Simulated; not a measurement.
Excited configurations of No I: one electron is placed in a higher orbital outside [Rn] 5f14 7s1. The ground configuration is [Rn] 5f14 7s2. All-electron calculation, scalar-relativistic Kohn-Sham, r2SCAN, spin-polarised, spherical densities, finite nucleus; open shells are filled with parallel spins first (spin-orbit coupling, left out, can overturn this in heavy ions); meta-GGA in the generalised Kohn-Sham scheme; Fermi nuclear charge, rms radius 5.9 fm (estimated from 0.836 A^(1/3) + 0.57 fm). Program: a radial shooting solver on a logarithmic mesh with Libxc functionals. Excitation = E - E(ground); binding = E(ion) - E, where the ion is the core of charge +1; n* = 1/sqrt(2 binding) in atomic units, and the quantum defect is n - n*.

\begin{tabular}{lrrrr}
outer orbital & excitation (eV) & binding (eV) & n* & quantum defect \\ \hline
6d & 3.294 & 3.142 & 2.081 & 3.919 \\
7p & 2.833 & 3.603 & 1.943 & 5.057 \\
7d & 5.091 & 1.345 & 3.180 & 3.820 \\
\end{tabular}

The Delta-SCF ionisation energy is 6.436 eV (NIST Atomic Spectra Database: 6.626 eV, measured). Self-interaction in the functional shifts the binding energies and quantum defects, so they are the method's values and not measured ones.

Time and hardware: 5 timed runs behind this took 0.32 to 0.67 s of wall time each (median 0.33 s), on one thread of Arm Neoverse V2. The hosts were shared, so the times are rough.
